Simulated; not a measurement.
Cn, 112 electrons, occupied as [Rn] 5f14 6d10 7s2 (a chosen configuration; the ground configuration is not known).

All-electron calculation, non-relativistic Kohn-Sham, PBE, spin-polarised, spherical densities, point nucleus; relativity is left out, which matters for an element this heavy. Program: a radial shooting solver on a logarithmic mesh with Libxc functionals.

Energy parts (eV):
part                       energy
total                 -1114117.33
kinetic                1113934.94
electron-nucleus      -2640850.04
Hartree                 429140.69
exchange-correlation    -16342.92

Orbitals (lengths in bohr, moments of r in powers of bohr; <r^-3> diverges for s and p1/2):
\begin{tabular}{lrrrr}
orbital & occ. & eigenvalue (eV) & <r^-3> & <1/r> \\ \hline
1s & 2 & -151137.3 & - & 111.4 \\
2s & 2 & -27285.65 & - & 26.64 \\
2p & 6 & -26569.12 & 51970 & 26.70 \\
3s & 2 & -7348.954 & - & 10.68 \\
3p & 6 & -6982.884 & 12260 & 10.65 \\
3d & 10 & -6298.375 & 2278 & 10.63 \\
4s & 2 & -2069.938 & - & 5.026 \\
4p & 6 & -1889.362 & 3479 & 4.962 \\
4d & 10 & -1549.723 & 608.9 & 4.839 \\
4f & 14 & -1070.875 & 173.0 & 4.663 \\
5s & 2 & -503.3141 & - & 2.483 \\
5p & 6 & -424.1813 & 979.7 & 2.401 \\
5d & 10 & -280.2341 & 153.7 & 2.228 \\
5f & 14 & -95.8822 & 33.11 & 1.897 \\
6s & 2 & -78.6297 & - & 1.122 \\
6p & 6 & -52.5686 & 188.0 & 1.026 \\
6d & 10 & -12.3252 & 18.25 & 0.7769 \\
7s & 2 & -4.8530 & - & 0.3664 \\
\end{tabular}

The highest occupied level is 7s at -4.853 eV. Virial ratio -V/T = 2.00016. The density falls to 0.001 e/bohr^3 at r = 4.75 bohr. Summed over all electrons, <r^2> = 89.50 bohr^2, which gives a Langevin (diamagnetic) susceptibility term of -70.9 x 10^-6 cm^3/mol.

The calculation behind this took 0.53 s of wall time on one thread (processor not recorded).
